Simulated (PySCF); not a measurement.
Excitation energy of Rn by level of theory

Rn [Rn] (1S) → Rn [Xe] 4f14 5d10 6s1 6p6 7s1 (3S), as a difference of total energies. All numbers are calculated (PySCF 2.14, a scalar-relativistic core potential, in aug-cc-pVTZ-PP with one added diffuse shell each of d, f type with ECP60MDF (6s5p5d3f, 67 functions)). Correlated levels: valence: 5s2 5p6 5d10 frozen. The calculations carry no spin-orbit coupling.

```
           method  excitation energy (eV)
              UHF                  24.653
              LDA                  22.576
              PBE                  22.393
             PBE0                  23.180
           r2SCAN                  23.057
             MN15                  23.600
        CAM-B3LYP                  23.399
          wB97X-V                  23.691
    MP2 (valence)                  23.335
SCS-MP2 (valence)                  23.181
```

Q: How much does correlation contribute at MP2 (valence)?

A: 23.335 − (24.653) = -1.318 eV, measured against UHF.

The upper state lies above the first ionisation limit, where it may autoionise and the basis confines it. A Rydberg-like electron needs more diffuse functions than a valence basis has.

The promoted electron is Rydberg-like, and one or two diffuse shells describe it only roughly, which tends to raise the upper state.
